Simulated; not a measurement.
Pb4+, configuration [Kr] 4d10 4f14 5s2 5p5.75 5d10 6p0.25 (fractional occupations, a model configuration).

Calculated with a radial shooting solver on a logarithmic mesh with Libxc functionals: scalar-relativistic Kohn-Sham, SOGGA, spin-polarised, spherical densities, finite nucleus; open shells are filled with parallel spins first (spin-orbit coupling, left out, can overturn this in heavy ions); Fermi nuclear charge, rms radius 5.5012 fm.

Energy parts (hartree):
total: -20865.5114
kinetic: 23564.6737
electron-nucleus: -51962.3129
Hartree: 7910.9571
exchange-correlation: -378.8294

Orbitals (lengths in bohr, moments of r in powers of bohr; <r^-3> diverges for s and p1/2):
orbital,occ.,eigenvalue (hartree),<r^-3>,<1/r>,<r^2>
1s up,1,-3237.176,-,101.2,0.0003576
1s down,1,-3237.175,-,101.2,0.0003576
2s up,1,-580.3940,-,23.78,0.005425
2s down,1,-580.3930,-,23.78,0.005425
2p up,3,-498.3661,29540,20.90,0.004619
2p down,3,-498.3646,29540,20.90,0.004619
3s up,1,-140.5451,-,8.814,0.03489
3s down,1,-140.5439,-,8.814,0.03489
3p up,3,-117.0104,6853,7.978,0.03613
3p down,3,-117.0092,6853,7.978,0.03613
3d up,5,-92.93049,832.5,7.488,0.02993
3d down,5,-92.92928,832.5,7.488,0.02993
4s up,1,-33.05115,-,3.797,0.1667
4s down,1,-33.04921,-,3.797,0.1667
4p up,3,-25.33307,1686,3.414,0.1910
4p down,3,-25.33101,1686,3.414,0.1910
4d up,5,-16.38036,181.1,3.069,0.2144
4d down,5,-16.37798,181.1,3.070,0.2143
5s up,1,-6.88819,-,1.601,0.8132
5s down,1,-6.87859,-,1.601,0.8132
4f up,7,-6.49340,36.73,2.676,0.2464
4f down,7,-6.49040,36.75,2.677,0.2462
5p up,3,-4.74030,316.5,1.372,1.064
5p down,2.75,-4.73077,316.5,1.372,1.064
5d up,5,-2.32428,22.74,1.043,1.793
5d down,5,-2.31499,22.74,1.043,1.791
6s up,0,-1.79391,-,0.6406,4.491
6s down,0,-1.78174,-,0.6420,4.472
6p up,0.25,-1.32673,47.24,0.5255,6.525
6p down,0,-1.31185,47.81,0.5280,6.456
6d up,0,-0.82466,3.251,0.3820,12.37
5f up,0,-0.69362,0.6016,0.4251,9.861

The highest occupied level is 6p up at -36.102 eV. The configuration is held as typed, so some empty levels lie below it. The spin density at the nucleus is -0.7944 e/bohr^3 (1s -0.8601, 2s 0.2254, 3s 0.2805, 4s 0.1671, 5s -0.6074).

Time and hardware: the run behind this took 0.45 s of wall time on one thread (processor not recorded).
